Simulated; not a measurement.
Relaxation path of Ga(Me)2Cl (intended: SMILES [CH3][Ga]([CH3])[Cl]) (flat 2D drawing taken as the geometry). Method: B3LYP (VWN5)/def2-TZVP, restricted.

```xyz
10

Ga     0.0003    -0.7289     0.0000
C      1.7889     0.3037     0.0000
H      2.7358     0.8504     0.0000
H      2.3339    -0.6403     0.0000
H      1.2423     1.2504     0.0000
C     -1.7883     0.3037     0.0000
H     -2.7353     0.8505     0.0000
H     -2.3350    -0.6434     0.0000
H     -1.2430     1.2481     0.0000
Cl     0.0003    -2.7942     0.0000
```
Charge 0, spin multiplicity 1.

Energy above the end point at the optimiser's evaluations (trial steps that it rejected included):

(evaluation, kcal/mol): (1, 186.56); (3, 166.69); (5, 160.56); (7, 156.82); (9, 84.66); (12, 9.70); (14, 0.38); (16, 0.17); (18, 0.06); (20, 0.06); (22, 0.04); (24, 0.04); (26, 0.02); (28, 0.02); (30, 0.01); (33, 0.00); (35, 0.00); (37, 0.00); (39, 0.00); (41, 0.00)

Distances along the way (Å):

```tsv
evaluation	Ga1–Cl10	Ga1–C6	Ga1–C2
1	2.07	2.07	2.07
9	2.15	1.94	1.94
17	2.19	1.97	1.97
25	2.19	1.97	1.97
33	2.20	1.97	1.97
41	2.20	1.97	1.97
```

Outcome: the intended bonds are there; minimum (C2v). The run left the plane of its flat start without a push: numerical noise or an electronic solution of lower symmetry broke it.
